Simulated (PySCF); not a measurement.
CH₃ClGa (SMILES [CH3][Ga][Cl]), doublet, geometry from GFN2-xTB (such geometries of metal compounds can be far from the true shape) (the spin is typed, not shown lowest); PBE0/3-21G in PySCF.

A correct input:

Input for PySCF:
```python
from pyscf import gto, scf, dft

mol = gto.M(
    atom='''
Ga    0.501768    0.313517    0.109440
C    -0.421486    1.586176   -1.419512
H    -1.349949    1.963541   -0.994626
H    -0.632999    0.938123   -2.268130
H     0.230507    2.404827   -1.710429
Cl   -0.663144   -1.443681    0.593977
''',
    basis='3-21g',
    charge=0,
    spin=1,
    verbose=3,
)

mf = dft.UKS(mol)
mf.xc = 'pbe0'
mf.kernel()
mf.analyze()
```

It converges to -2412.65180 Eh.

Edit:
```diff
 mf = dft.UKS(mol)
-mf.xc = 'pbe0'
+mf.xc = 'pe0'
 mf.kernel()
```

**Question.** What does the program do after this edit?

**Answer.** The functional is misspelt as pe0. The run stops with an error: `KeyError: "LibXCFunctional: name 'PE0' not found."`.

Edit:
```diff
 mf.xc = 'pbe0'
+mf.grids.level = 0
 mf.kernel()
```

**Question.** What happens when this is run?

**Answer.** grids.level = 0 is too coarse. The run ends without an error, but with the wrong result: -2412.61743 Eh against -2412.65180 Eh for the correct input (21.57 kcal/mol). Signs: electrons on the grid 57.001 in place of 57.000.

Edit:
```diff
     charge=0,
-    spin=1,
+    spin=2,
 )
```

**Question.** What does the program do after this edit?

**Answer.** spin was given the multiplicity 2S+1, but PySCF reads 2S. The run stops with an error: `RuntimeError: Electron number 57 and spin 2 are not consistent`.

Edit:
```diff
     atom='''
-Ga    0.501768    0.313517    0.109440
-C    -0.421486    1.586176   -1.419512
-H    -1.349949    1.963541   -0.994626
-H    -0.632999    0.938123   -2.268130
-H     0.230507    2.404827   -1.710429
-Cl   -0.663144   -1.443681    0.593977
+Ga    0.50176795    0.31351713    0.10944034
+C    -0.42148577    1.58617638   -1.41951157
+H    -1.34994940    1.96354136   -0.99462624
+H    -0.63299857    0.93812317   -2.26812967
+H     0.23050747    2.40482668   -1.71042882
+H     0.23050747    2.40482668   -1.71042882
+Cl   -0.66314421   -1.44368120    0.59397669
 ''',
```

**Question.** What does the program do after this edit?

**Answer.** The line of atom 5 was pasted twice. The run stops with an error: `RuntimeError: Electron number 58 and spin 1 are not consistent`.
